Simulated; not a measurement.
Reactions of `C#CB[SiH2]C`.

Program: an electronic-structure code. Geometries: PBE0-D4/def2-TZVP. ΔE: electronic, gas phase. CBS: MP2 limit from def2 TZ/QZ plus the TZ coupled-cluster correction, frozen cores. This one scheme is used for every species. For Br outer-core shells are correlated without core-valence functions, which leaves a few kJ/mol of doubt a bond. Scalar relativity is left out up to krypton. Each species was taken in one conformer, which may not be the lowest.

Task: Order these by ΔE at CCSD(T)/CBS, lowest first. (An estimate is asked.)
A. `C#CB[SiH2]C` + HBr → `C[SiH2]BBr` + acetylene
B. `C#CB[SiH2]C` + H–F → `C#CBF` + `C[SiH3]`
C. `C#CB[SiH2]C` + `C=N` → `C#CBN=C` + `C[SiH3]`
D. `C#CB[SiH2]C` + `OCO` → `C[SiH2]OCO` + `BC#C`
E. `C#CB[SiH2]C` + NH₃ → `C[SiH2]BN` + acetylene
F. `C#CB[SiH2]C` + `[CH3][AlH][OH]` → `[CH3][AlH][O][SiH2]C` + `BC#C`
G. `C#CB[SiH2]C` + H₂S → `C[SiH2]BS` + acetylene
H. `C#CB[SiH2]C` + H₂ → `B[SiH2]C` + acetylene

Result: B (-1.56 eV), F (-1.34 eV), C (-1.25 eV), D (-1.09 eV), E (-0.87 eV), G (-0.50 eV), A (-0.38 eV), H (+0.48 eV).

Largest T1 diagnostic: 0.016, for `C#CBN=C`.

Wall times of runs on species here (2 to 14 atoms): PBE0-D4/def2-TZVP relaxation (20 runs), 0.15 to 66 s each; PBE0-D4/def2-TZVP vibrational analysis (14 runs), 0.15 s to 3.9 min each. They ran on 2 to 4 threads of various AMD EPYC, Arm Neoverse and Intel Xeon processors (where recorded). Some hosts were shared, so the times are rough. The program was a development build.
